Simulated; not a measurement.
# Abstraction of Cl: C3H7Cl + C2H5AlCl → C3H7 + C2H5AlCl2

Species: C3H7Cl (2-chloropropane) `CC(C)Cl`, singlet; C2H5AlCl `C[CH2][Al][Cl]`, doublet; C3H7 (methylethyl) `C[CH]C`, doublet; C2H5AlCl2 (ethylaluminum dichloride) `C[CH2][Al]([Cl])[Cl]`, singlet. A radical takes Cl: the energy is the difference in strength between the C–Cl bond broken and the Al–Cl bond made.

Shapes, held fixed at every level: PBE0-D4/def2-TZVP. Flexible molecules stand in one conformer, not always the lowest. Programs: an electronic-structure code. Electronic energies: no zero-point or thermal term.

**Question.** Estimate ΔE of this reaction.

**Answer.** The highest level, CCSD(T)/CBS estimate, gives ΔE = -135.5 kJ/mol; the levels span -180.9 to -120.3. The column of differences is taken from that level and isn't an error. No measured value is set beside it here. Open shells run unrestricted. The CBS estimate extrapolates MP2 from def2-TZVPP and def2-QZVPP and adds CCSD(T) − MP2 in the triple-zeta set, cores frozen. Core time is wall time times threads, on shared x86 and Arm servers, and rough.

| level | kind | ΔE (kJ/mol) | less CCSD(T)/CBS estimate | core time (sum over the molecules) |
| --- | --- | --- | --- | --- |
| HF/def2-SVP | Hartree–Fock | -180.9 | -45.4 | – |
| PBE-D4/def2-TZVPP | GGA | -120.3 | +15.2 | 33 s |
| B3LYP-D4/def2-TZVPP | global hybrid | -137.5 | -2.0 | 58 s |
| wB97M-V/def2-TZVPP | range-separated hybrid | -141.2 | -5.7 | 2.2 min |
| B2PLYP/def2-TZVPP | double hybrid | -140.0 | -4.5 | 61 s |
| CCSD(T)/def2-SVP | coupled cluster or CI | -139.4 | -3.9 | 48 s |
| CCSD/def2-SVP | coupled cluster or CI | -145.6 | -10.1 | – |
| CCSD(T)/CBS estimate | coupled cluster or CI | -135.5 | 0.0 | 36 min |

Cost: 23 of the runs behind this (inputs of 9 to 11 atoms) took 2.8 s to 3.4 min of wall time each (median 6.5 s), on 2 to 4 threads of various AMD EPYC, Arm Neoverse and Intel Xeon processors (where recorded). For example: PBE-D4/def2-TZVPP single point (4 runs, 9 to 11 atoms), 2.8 to 4.2 s each; PBE0-D4/def2-TZVP vibrational analysis (3 runs, 10 to 11 atoms), 91 s to 3.4 min each. This isn't a like-for-like benchmark. Some hosts were shared, so the times are rough. The program was a development build.
